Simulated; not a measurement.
Two isomers of CH9NSiSn: A = `N[CH]([SiH3])[SnH3]`, B = `[CH3][SnH2][NH][SiH3]`.

Computed with an electronic-structure code on PBE0-D4/def2-TZVP structures; ΔE is electronic, products minus reactants. CBS: MP2 limit from def2 TZ/QZ plus the TZ coupled-cluster correction, frozen cores. Functionals use def2-TZVPP. B3LYP here is the variant with VWN-RPA as its local correlation; programs differ in this. def2 core potentials past Kr. For Sn outer-core shells are correlated without core-valence functions, which leaves a few kJ/mol of doubt a bond. One conformer a species, not always the lowest.

A:

Z-matrix (Å, degrees):
```
C
Si 1 1.878
Sn 1 2.167 2 113.6
N 1 1.470 2 114.5 3 123.1
H 1 1.095 2 109.4 3 -115.0
H 2 1.491 1 109.1 3 -59.2
H 2 1.490 1 112.2 3 61.3
H 2 1.492 1 110.0 3 -177.1
H 3 1.710 1 111.2 2 -40.0
H 3 1.705 1 109.7 2 -161.7
H 3 1.710 1 106.9 2 79.3
H 4 1.015 1 111.0 2 59.2
H 4 1.013 1 111.0 2 -59.3
```

B:

Z-matrix (Å, degrees):
```
C
Sn 1 2.132
H 1 1.090 2 109.6
H 1 1.090 2 109.3 3 119.5
H 1 1.090 2 110.6 3 -120.5
N 2 2.032 1 107.4 3 -61.0
H 2 1.710 1 113.2 3 54.3
H 2 1.713 1 111.2 3 179.8
Si 6 1.710 2 126.4 1 -60.0
H 6 1.009 2 114.7 1 129.1
H 9 1.492 6 113.0 2 127.5
H 9 1.493 6 114.1 2 -110.6
H 9 1.490 6 106.5 2 8.5
```

(1) Which isomer does CCSD(T)/CBS put lower? Give the gap. (Estimate.)

(2) Give E(B) − E(A) in kcal/mol with CCSD/def2-TZVPP, B3LYP, PBE-D4, B2PLYP, ωB97M-V, HF/def2-TZVPP, BLYP-D4. (An estimate is asked.)

(3) Does the order hold for the free energy at 298.15 K (harmonic terms from PBE0-D4)? (Estimate.)

Largest T1 diagnostic: 0.012.

Answers

(1) The program gave: B, by 38.5 kcal/mol.

(2) The calculation gave: CCSD/def2-TZVPP -37.8, B3LYP -37.0, PBE-D4 -32.5, B2PLYP -38.2, ωB97M-V -36.4, HF/def2-TZVPP -41.4, BLYP-D4 -35.0. None reverses the order clearly.

(3) Computed: Yes: G(B) − G(A) = -39.0 kcal/mol, for one conformer each. Modes under 60 cm⁻¹, often nearly free rotors, make the harmonic entropy too high.

From BLYP to BHLYP (50 % exact exchange), in def2-TZVPP and without D4, E(B) − E(A) moves by −3.0 kcal/mol. Leaving LDA and LC-ωPBE aside and taking each functional with its dispersion term where it has one, the values, not all of them listed here, spread over 6.3 kcal/mol, from BHLYP-D4 to revPBE-D4. LDA lies +2.6 kcal/mol from PBE without D4.

Wall times of runs on species here (13 atoms): revPBE-D4/def2-TZVPP single point (2 runs), 2.2 to 2.6 s each; PBE-D4/def2-TZVPP single point (2 runs), 2.8 to 3.2 s each; PBE0-D4/def2-TZVPP single point (2 runs), 3.6 to 4.1 s each; B97M-V/def2-TZVPP single point (2 runs), 9.5 to 14 s each; PBE0-D4/def2-TZVP relaxation (2 runs), 43 to 98 s each; CCSD(T)/def2-TZVPP single point (2 runs), 5.4 to 5.6 min each. They ran on 4 threads of Arm Neoverse V1 or Arm Neoverse V2. The hosts were shared, so the times are rough. The program was a development build.
